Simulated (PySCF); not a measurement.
**NMR problem set**

In vacuum, rapidly exchanging positions averaged, one computed conformer, no relativistic terms. NMR shieldings at PBE0/pcSseg-1/GIAO; GFN2-xTB structure; PySCF 2.14.0 with density-fitted response routines.

References, each an isolated molecule treated in the same way: 1H (31.72 ppm) and 13C (186.93 ppm) vs TMS. Splittings of carbon signals by F and P are missing where no couplings were computed. Where no couplings were computed, multiplicities follow the n + 1 count of equivalent neighbours, and m marks all less simple cases (inequivalent or close neighbours, rings, F or P nearby). Acid and N–H amide carbonyl carbons lie up to 10 ppm further downfield in solution (hydrogen bonding). Shifts are as computed. Against solution values, carbons near 30 ppm lie about +3 ppm off and those near 130 ppm about +5 ppm (rms about the fit 2.1 ppm; single classes can miss by 10 ppm). Of 1328 compounds with measured shifts, 309 miss one by over three times the rms of a fit or turn the order of signals round; such compounds aren't used in these exercises. Signals without a measured value on file couldn't be tested in this way; 1H shifts scatter by 0.2 ppm about their fit, and single ones miss by 0.5 ppm. Groups on amide-type nitrogens are kept apart (slow C–N rotation). OH and NH positions are gas-phase values without hydrogen bonding to other molecules.

(1) C$_{5}$H$_{6}$FNO. 1H NMR (400 MHz, computed): δ 5.07 (m, 1H), 3.03 (m, 1H), 1.79 (m, 1H), 1.43 (d, 3H). 13C{1H} NMR (computed): δ 124.8, 90.1, 57.9, 28.8, 17.9. What is it?

(2) C$_{5}$H$_{7}$NO$_{2}$. 1H NMR (400 MHz, computed): δ 6.91 (br, 1H), 4.56 (br, 1H), 3.64 (m, 1H), 1.21 (m, 2H), 1.17 (m, 2H). 13C{1H} NMR (computed): δ 207.4, 162.1, 18.7, 16.3. Give a structure.

(3) C$_{3}$H$_{5}$F. 1H NMR (600 MHz, computed): δ 4.59 (m, 1H), 0.90 (m, 2H), 0.46 (m, 2H). 13C{1H} NMR (computed): δ 71.1 (CH), 6.8 (CH2). What is it?

(4) C$_{5}$H$_{7}$NO$_{2}$. 1H NMR (500 MHz, computed): δ 8.71 (m, 1H), 8.25 (m, 1H), 4.55 (s, 2H), 3.32 (s, 3H). 13C{1H} NMR (computed): δ 166.3 (CH), 155.8 (CH), 124.3 (C), 65.8 (CH2), 57.7 (CH3). Give a structure.

Answers

(1) SMILES C[C@@H](C#N)[C@@H]1O[C@H]1F. The formula gives 3 degrees of unsaturation (1 ring in the answer). 5 carbon signals for 5 carbons: no two carbons are equivalent. Carbon types of the structure: 1 × C, 3 × CH, 1 × CH3, which accounts for all hydrogens. δC 124.8: nitrile carbon; typical of a nitrile. δC 90.1, 57.9: epoxide ring carbon. δC 28.8: sp3 CH α to a nitrile; aliphatic region, no heteroatom directly attached. δC 17.9: methyl carbon; a saturated carbon with 1 carbon neighbour and no heteroatom attached.

The data come from this structure; uniqueness wasn't tested. Such data don't tell enantiomers apart.

(2) SMILES C(N)(=O)C(=O)C1CC1. Rings plus π bonds: 3 (1 ring in the answer). 4 carbon signals for 5 carbons: some carbons are equivalent by symmetry or fast rotation. Carbon types of the structure: 2 × C, 1 × CH, 2 × CH2, leaving 2 H on heteroatoms. δC 207.4: ketone carbonyl carbon; low-lying n→π* states of the double bond to the heteroatom give a large paramagnetic term (-271 ppm). δC 162.1: amide carbonyl carbon; it is a carbonyl in resonance with an O or N lone pair, the region of acids, esters and amides. δC 18.7, 16.3: three-membered-ring carbon; carbons of three-membered rings are unusually shielded. δH 6.91, 4.56: hydrogen on an amide-type nitrogen; labile proton, position sensitive to the medium.

This is the structure that produced the data.

(3) `InChI=1S/C3H5F/c4-3-1-2-3/h3H,1-2H2`. Rings plus π bonds: 1 (1 ring in the answer). 2 carbon signals for 3 carbons: some carbons are equivalent by symmetry or fast rotation. Carbon types of the structure: 1 × CH, 2 × CH2, which accounts for all hydrogens. δC 71.1, 6.8: three-membered-ring carbon. δH 4.59, 0.90, 0.46: hydrogen on a three-membered-ring carbon.

(4) `COCc1cnoc1`. The formula gives 3 degrees of unsaturation (1 ring in the answer). 5 carbon signals for 5 carbons: no two carbons are equivalent. Carbon types of the structure: 1 × C, 2 × CH, 1 × CH2, 1 × CH3, which accounts for all hydrogens. δC 155.8: aromatic CH next to a ring nitrogen; the adjacent pyridine-type nitrogen withdraws density from it. δC 124.3: substituted aromatic carbon. δC 65.8: sp3 CH2 bonded to O, on an aromatic ring; the inductive effect lowers its shielding. δH 8.71: hydrogen on an aromatic CH next to the ring oxygen; the ring current deshields protons in the ring plane.

The shifts were computed for this structure.

Run times: 4 timed runs behind this (PBE0/pcSseg-1 NMR shielding; inputs of 9 to 15 atoms) took 6.2 to 22 s of wall time each, on one thread of Arm Neoverse V1 or Arm Neoverse V2. The hosts were shared with other jobs.
